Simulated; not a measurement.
Reactions of CH₇GaSSi, SMILES `[SiH3][CH2][GaH][SH]`.

Computed with an electronic-structure code on PBE0-D4/def2-TZVP structures; ΔE is electronic, products minus reactants. CCSD(T)/CBS is the MP2 limit (def2-TZVPP, def2-QZVPP) plus CCSD(T) − MP2 in def2-TZVPP, frozen cores. This one scheme is used for every species. Functionals use def2-TZVPP. B3LYP here is the variant with VWN-RPA as its local correlation; programs differ in this. Triplets are unrestricted, without spin–orbit coupling. Elements past krypton have def2 core potentials. For Ga, Se, Sn outer-core shells are correlated without core-valence functions, which leaves a few kJ/mol of doubt a bond. Scalar relativity is left out up to krypton. One conformer a species, not always the lowest.

| reaction | B3LYP-D4 (kJ/mol) | CCSD(T)/CBS(def2) (kJ/mol) |
| --- | --- | --- |
| `[SiH3][CH2][GaH][SH]` + H₂ → `[SiH3][CH2][GaH2]` + H₂S | 88 | 91 |
| `[SiH3][CH2][GaH][SH]` + `[SiH3]C[SeH]` → `[SiH3]C[Se][SiH3]` + `[CH3][GaH][SH]` | -52 | -50 |
| `[SiH3][CH2][GaH][SH]` + `O[Si](O)(F)Cl` → `O[Si](F)(Cl)O[SiH3]` + `[CH3][GaH][SH]` | -99 | -94 |
| `[SiH3][CH2][GaH][SH]` + `N[SiH](O)Cl` → `N[SiH](Cl)O[SiH3]` + `[CH3][GaH][SH]` | -99 | -93 |
| `[SiH3][CH2][GaH][SH]` + H₂ → `[SH][GaH2]` + `C[SiH3]` | -20 | -10 |
| `[SiH3][CH2][GaH][SH]` → `[CH2]` (triplet) + `[SiH3][GaH][SH]` | 445 | 461 |
| `[SiH3][CH2][GaH][SH]` + H–F → `F[CH2][GaH][SH]` + SiH₄ | 106 | 128 |
| `[SiH3][CH2][GaH][SH]` + `[OH][SnH3]` → `[SiH3]C[O][SnH3]` + `[SH][GaH2]` | 107 | 121 |
| `[SiH3][CH2][GaH][SH]` + HCl → `[SiH3][CH2][GaH][Cl]` + H₂S | -31 | -28 |
| `[SiH3][CH2][GaH][SH]` + H₂S → `[SH][GaH][SH]` + `C[SiH3]` | -94 | -87 |

Largest T1 diagnostic: 0.014, for `[SiH3][GaH][SH]`.

Wall-clock times of runs on species here (2 to 12 atoms): PBE0-D4/def2-TZVPP single point (23 runs), 0.05 to 4.6 s each on 2 to 4 threads, plus one NVIDIA H100 GPU for 2 of the runs; PBE0-D4/def2-TZVP vibrational analysis (17 runs), 0.15 s to 3.2 min each on 2 to 4 threads, plus one NVIDIA H100 GPU for one of the runs. They ran on various AMD EPYC, Arm Neoverse and Intel Xeon processors (where recorded). Some hosts and some GPUs were shared, and the program was a development build.
